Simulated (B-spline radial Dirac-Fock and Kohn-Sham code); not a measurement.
Method: relaxed Dirac-Fock hole states (ΔSCF) with Breit and QED corrections and a finite nucleus. Computed with a radial atomic solver. Free neutral atoms.

**Question.** Order these X-ray lines by photon energy, lowest first.
A. Th Lη
B. Dy Lβ6
C. Th Lℓ
D. Er Lβ3
E. Fr Lβ5
F. Re Lα2

**Answer.** B (7368.3 eV), D (7942.7 eV), F (8585.4 eV), C (11108.6 eV), A (14501.2 eV), E (14969.1 eV).
